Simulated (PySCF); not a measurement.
# What settings do to a single point of Lu2O3

The sound run of Lu2O3 (singlet in the valence; each metal's 4f electrons, 14 of them, lie in its core potential, out of spins and levels) uses PySCF 2.14.0, RKS BP86, Lu lcecp-1-SVP with ECP60, O def2-SVP; non-relativistic Hamiltonian with scalar-relativistic core potentials where named; density fitting; no spin-orbit coupling, grid (50, 194), threshold 1e-8 Eh and 55 cycles, at the relaxed geometry:

```xyz
5

Lu    0.4315    0.3153    2.0082
Lu    0.4315    0.3153   -2.0082
O     0.6989    0.5106    0.0000
O    -1.0159   -0.7422    2.4212
O    -1.0159   -0.7422   -2.4212
```

There Lu1 has a Mulliken charge of 0.66 e and the dipole about the centre of mass is 12.01 D. Each run below changes one thing and starts from free metal ions and neutral atoms unless it says otherwise; with 55 cycles, smearing, a level shift and second-order steps follow where DIIS fails, and their cycles count. Energy shifts count from the sound run. On f atoms grids over 110 angular points are at least (60, 302).

```tsv
change	outcome	cycles	energy shift (eV)	largest force component (eV/Å)	charge on Lu1 (e)	dipole about the centre of mass (D)
O3 put 0.5 Å from Lu1, limit 93 cycles	converged	20	688.68	3693.19	0.43	8.40
threshold 0.0001	converged	10	0.0000	0.01	0.67	12.03
```

Task: One further run converged with energy shift (eV) 0.87, largest force component (eV/Å) 3.92, charge on Lu1 (e) 0.57, dipole about the centre of mass (D) 11.25. Which change was it?
A. grid (40, 110)
B. all coordinates × 0.94
C. start from a density of up to 30 smeared cycles (not counted)

Result: B.

Task: And the other changes listed?

Result: 
| change | outcome | cycles | energy shift (eV) | largest force component (eV/Å) | charge on Lu1 (e) | dipole about the centre of mass (D) |
| --- | --- | --- | --- | --- | --- | --- |
| start from a density of up to 30 smeared cycles (not counted) | converged | 11 | 0.0000 | 0.01 | 0.66 | 12.01 |
| grid (40, 110) | converged | 13 | 0.0051 | 0.16 | 0.66 | 12.01 |

Unsound on purpose, so not properties of the compound: O3 put 0.5 Å from Lu1, limit 93 cycles.

Forces carry noise of the integration grid, about 0.01 to 0.03 eV/Å.

No frequency check is given that shows the relaxed geometry to be a minimum, and it was reached by following one of several unstable modes of a saddle point. An lcecp potential fixes the number of 4f electrons, so in runs with it no electron can move into or out of that shell.

Time and hardware: 8 timed runs behind this (inputs of 5 atoms) needed 7.4 s to 3.1 min of wall time each (median 9.6 s), on 2 threads of Arm Neoverse V1. The hosts were shared, so the times are rough.
